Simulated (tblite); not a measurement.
Species: C₃H₁₀FSi₂ (doublet state).
Geometry (GFN2-xTB, Å), atoms numbered from 1 in this order:
```xyz
16
C3H10FSi2 angstrom
F     -2.3086   -1.1825    0.4753
C     -1.6661   -0.9001   -0.7109
C     -0.4625   -0.0034   -0.4637
Si    -1.0211    1.5339    0.5328
C      0.6642   -0.7948    0.2044
Si     2.2192    0.2281    0.5935
H     -1.3823   -1.8670   -1.1445
H     -2.4085   -0.4153   -1.3545
H     -0.1144    0.3267   -1.4507
H     -0.1735    2.6882    0.2422
H     -2.4396    1.8154    0.3344
H      0.9397   -1.6334   -0.4442
H      0.2788   -1.2365    1.1268
H      2.5477    1.0638   -0.5661
H      3.3319   -0.6900    0.8487
H      1.9875    1.0758    1.7649
```

Method: GFN2-xTB as coded in tblite; computed harmonic values from a numerical Hessian at the method's own geometry, unscaled. Against measured fundamentals such values can be off by several per cent, at times by over 20. Modes of hydrogen on silicon can be 10 to 20 % off. One conformer, not necessarily the lowest. Open shells enter through the occupations alone, without spin polarisation, and single modes of such species can be off by tens of per cent.

Harmonic wavenumbers (cm⁻¹): 52.5, 75.8, 90.4, 122.3, 151.9, 206.8, 290.6, 310.0, 485.2, 512.2, 527.2, 554.8, 574.5, 674.4, 748.2, 764.1, 782.0, 785.1, 799.2, 827.5, 931.5, 970.4, 1073.9, 1089.2, 1123.9, 1204.4, 1222.4, 1283.6, 1314.0, 1332.7, 1463.4, 1487.7, 2234.7, 2250.7, 2253.7, 2269.8, 2293.0, 2890.5, 2918.5, 2928.7, 2938.3, 2967.5.

A = 3204, B = 1334, C = 1052 MHz; mass 121.031 u (most abundant isotopes); point group C1, symmetry number 1; spin multiplicity 2.

**Question.** What is the zero-point energy?

**Answer.** Half the sum of the wavenumbers: 24889 cm⁻¹ = 71.16 kcal/mol.

**Question.** Entropy at 400 K, 1 bar (ideal gas, RRHO, classical rotation)?

**Answer.** Translation 41.77, rotation 29.54, vibration 37.78, spin (R ln 2) 1.38: S = 110.5 cal/(mol K).

**Question.** And Cp and H(400 K) − H(0)?

**Answer.** Cp = 44.79 cal/(mol K), of which vibrations give 36.84 (their classical limit is 42 R = 83.5); H(400 K) − H(0) = 10.89 kcal/mol without the zero-point energy, 7.71 from vibrations.

**Question.** How do the functions run with temperature in this model?

**Answer.** 
```tsv
T (K)	S (cal/(mol K))	Cp (cal/(mol K))	H − H(0) (kcal/mol)	G − H(0) (kcal/mol)	ln q(vib)
100	70.4	18.6	1.32	-5.72	1.75
200	85.9	27.3	3.61	-13.58	4.35
300	98.8	36.6	6.81	-22.82	6.86
500	121.2	51.5	15.72	-44.89	11.71
800	148.7	65.5	33.45	-85.54	18.45
1000	164.0	71.5	47.18	-116.85	22.56
```

q(vib) and H(0) count from the zero-point level.

**Question.** Blend soft modes into free rotors: weight 1/[1 + (100 cm⁻¹/ν̃)⁴] for the oscillator and the rest for a rotor with moment μB/(μ + B), μ = h/(8π²ν), B = 10⁻⁴⁴ kg m². What vibrational entropy results?

**Answer.** 34.63 cal/(mol K) in place of 37.78, which changes −T·S at 400 K by +1.26 kcal/mol.

Hindered rotation and anharmonicity are outside this model. Other conformers, if any are populated, would add a mixing term that is left out. The structure is chiral; the term R ln 2 for an equal mix with its mirror image is left out.

The GFN2-xTB harmonic vibrations run behind this (16 atoms in its input) took 0.54 s of wall time on one thread of Arm Neoverse V1, with a peak memory of 0.17 GiB. The host was shared with other jobs.
